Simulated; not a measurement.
Series GeMe2X2: PBE0-D4/def2-SVP single points on relaxed structures, gas phase. Binding counts from free atoms in the multiplicity of their measured ground term, without zero-point energy. The structures are stationary points that may keep the symmetry of their start.

```json
{"species": "GeF2Me2 (C2H6F2Ge)", "atoms": "11", "state": "singlet", "geometry": "r2SCAN-D4/def2-SVP", "HOMO (eV)": "-8.95", "LUMO (eV)": "0.99", "gap (eV)": "9.93", "binding per atom (eV)": "3.90", "point group (within 0.1 Å)": "C2v"}
{"species": "Ge(CCH)2Me2 (C6H8Ge)", "atoms": "15", "state": "singlet", "geometry": "PBE0-D4/def2-SVP", "HOMO (eV)": "-7.72", "LUMO (eV)": "0.22", "gap (eV)": "7.94", "binding per atom (eV)": "4.36", "point group (within 0.1 Å)": "C2v"}
{"species": "Ge(SMe)2Me2 (C4H12GeS2)", "atoms": "19", "state": "singlet", "geometry": "r2SCAN-D4/def2-SVP", "HOMO (eV)": "-6.46", "LUMO (eV)": "0.80", "gap (eV)": "7.26", "binding per atom (eV)": "3.78", "point group (within 0.1 Å)": "–"}
{"species": "GeEt2Me2 (C6H16Ge)", "atoms": "23", "state": "singlet", "geometry": "r2SCAN-D4/def2-SVP", "HOMO (eV)": "-7.45", "LUMO (eV)": "1.41", "gap (eV)": "8.86", "binding per atom (eV)": "3.97", "point group (within 0.1 Å)": "–"}
{"species": "GeMe2(NEt2)2 (C10H26GeN2)", "atoms": "39", "state": "singlet", "geometry": "PBE-D4/def2-SVP", "HOMO (eV)": "-5.62", "LUMO (eV)": "1.22", "gap (eV)": "6.84", "binding per atom (eV)": "4.06", "point group (within 0.1 Å)": "–"}
```

The gap (eV) runs from 6.84 (GeMe2(NEt2)2) to 9.93 (GeF2Me2).

Run times: 15 of the runs behind this (inputs of 11 to 39 atoms) needed 1.9 to 32 s of wall time each (median 6.5 s), on 2 to 4 threads of AMD EPYC 7R13 or Intel Xeon at 2.7 GHz, plus one NVIDIA H100 GPU for 10 of the runs. The hosts and some GPUs were shared, so the times are rough. The program was a development build.
